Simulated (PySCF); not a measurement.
**How the electrostatic solvation energy scales with the dielectric constant**

System: F3Zr, charge +1, singlet, at a GFN2-xTB geometry (such geometries of metal compounds can be far from the true shape) (the multiplicity is a formal guess) (core potentials on Zr). Level: M062X/def2-SVP (PySCF). Sums are taken with unrounded values, so a last digit can differ.

IEF-PCM at a fixed geometry gives E(solvent) - E(gas) = -89.03 kcal/mol in water (ε = 78.3553). Other solvents: acetonitrile (ε = 35.688), methanol (ε = 32.613), dichloromethane (ε = 8.93).

**Question.** Estimate the other solvents by scaling with f(ε) = 1 - 1/ε (Born, for a charge).

**Answer.** f = 0.9872 for water; each estimate is -89.03 × f(ε)/0.9872.
| solvent | f(ε) | estimate (kcal/mol) | IEF-PCM run (kcal/mol) |
|---|---|---|---|
| acetonitrile | 0.9720 | -87.65 | -87.42 |
| methanol | 0.9693 | -87.41 | -87.14 |
| dichloromethane | 0.8880 | -80.08 | -78.74 |
A sphere with this energy has the Born radius q²f/(2|ΔE|) = 1.84 Å. Cavity and dispersion terms are in neither column.
